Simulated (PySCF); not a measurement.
Working out the ionisation energy of Po

Po [Xe] 4f14 5d10 6s2 6p4 (3P) → Po⁺ [Xe] 4f14 5d10 6s2 6p3 (4S). Computed with PySCF 2.14 in x2c-TZVPPall, with scalar relativity by spin-free X2C-1e. Frozen: [Xe] 4f14 5d10. Energies in hartree (1 hartree = 27.21139 eV):

| part | Po (lower) | Po⁺ (upper) |
| --- | --- | --- |
| UHF | -22191.528487 | -22191.260699 |
| CCSD correlation | -0.087196 | -0.060537 |
| (T) | -0.002344 | -0.001429 |

Task: What does Hartree-Fock give?

Result: (-22191.260699) − (-22191.528487) = 0.267788 hartree = 7.287 eV.

Task: What do CCSD and CCSD(T) give?

Result: The CCSD correlation energies differ by 0.026659 hartree = 0.725 eV and the triples by 0.000915 hartree = 0.025 eV, so CCSD gives 8.012 eV and CCSD(T) 8.037 eV.

Reference: 8.418 eV (measured; NIST Atomic Spectra Database, ionization energies), between the lowest levels; spin-orbit coupling is absent from the calculation.

What remains against the reference includes basis incompleteness, the frozen core and higher excitations.
